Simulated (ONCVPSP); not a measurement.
Scattering properties, ONCV potential for neptunium (Np)

neptunium (Np), optimised norm-conserving Vanderbilt (ONCV), made with ONCVPSP 4.0.1 (PBE, scalar-relativistic). Core [Xe] 4f14, reference 5d10 5f4 6s2 6p6 6d1 7s1.5 (charge +0.5). Waves: 6s+7s: rc 2.40 bohr, ncon 4, nbas 7, qcut 6.4 1/bohr, 2 projectors; 6p: rc 2.85 bohr, ncon 4, nbas 7, qcut 4.2 1/bohr, 2 projectors, debl 1.4 Ha; 5d+6d: rc 1.55 bohr, ncon 5, nbas 10, qcut 9.8 1/bohr, 2 projectors; 5f: rc 1.55 bohr, ncon 3, nbas 8, qcut 13.3 1/bohr, 2 projectors, debl 3.8 Ha. Local part: polynomial inside 1.10 bohr (lpopt 5, dvloc0 2 Ha). Core correction: Teter function fitted to the true core (icmod 2), fcfact 0.6.

The phase is arctan(r·R′/R) of the radial function R(r), unwrapped; energies in Ha, scanned from -5 to 5 Ha. A pole is an energy at which the radial function vanishes at the test radius. The pseudo phase is shifted by a multiple of π to meet the all-electron one at the reference energy, and phase errors are pseudo minus all-electron; the curves can meet again beyond the range given. Levels narrower than the energy grid can be missing from the lists of poles. Where the grid stepped over a known ghost or core level, its pole and its step of π were put in at the level’s energy.

| channel | radius (bohr) | reference energy (Ha) | poles, all-electron | poles, pseudo | unbroken range about the reference energy with phases within 0.05 rad | phase error 1 Ha above the reference energy (rad) |
| --- | --- | --- | --- | --- | --- | --- |
| s | 2.43 | -0.25 | -1.78, 2.87 | -1.78, 2.82 | below 4.3 | -0.001 |
| p | 2.89 | -0.99 | -0.85, 2.29 | -1.90, -0.85, 2.27 | -1.9 to 3.4 | -0.000 |
| d | 1.57 | -0.18 | -3.68 | -3.68 | the whole range | +0.001 |
| f | 1.57 | -0.26 | 0.87 | 0.87 | the whole range | +0.000 |

Note: ghosts flagged at negative energy: s at -273.5 eV, p at -51.6 eV; no localised positive-energy state flagged. A true bound ghost makes a file unfit for plane-wave use.

Phases in the f channel:

```csv
E (Ha),all-electron,pseudo
-4.96,1.305,1.305
-4.72,1.295,1.295
-4.48,1.285,1.285
-4.24,1.273,1.273
-4.00,1.259,1.259
-3.76,1.244,1.244
-3.52,1.226,1.226
-3.28,1.205,1.204
-3.04,1.179,1.179
-2.80,1.149,1.149
-2.56,1.111,1.111
-2.32,1.063,1.063
-2.08,0.999,0.999
-1.84,0.909,0.909
-1.60,0.777,0.777
-1.36,0.572,0.572
-1.12,0.244,0.243
-0.88,-0.219,-0.219
-0.64,-0.677,-0.678
-0.40,-1.001,-1.001
-0.16,-1.204,-1.204
0.08,-1.338,-1.338
0.32,-1.431,-1.431
0.56,-1.501,-1.501
0.80,-1.557,-1.557
1.04,-1.605,-1.605
1.28,-1.647,-1.647
1.52,-1.687,-1.687
1.76,-1.726,-1.726
2.00,-1.767,-1.767
2.24,-1.811,-1.811
2.48,-1.861,-1.861
2.72,-1.919,-1.919
2.96,-1.992,-1.992
3.20,-2.086,-2.086
3.44,-2.213,-2.213
3.68,-2.394,-2.394
3.92,-2.654,-2.653
4.16,-3.002,-3.002
4.40,-3.387,-3.386
4.64,-3.715,-3.715
4.88,-3.952,-3.952
```

The phases are scanned on a grid, which can step over a narrow ghost, so a range of agreement may be shorter than given.

Timing: the ONCVPSP run behind this took 14 s on one thread (processor not recorded).
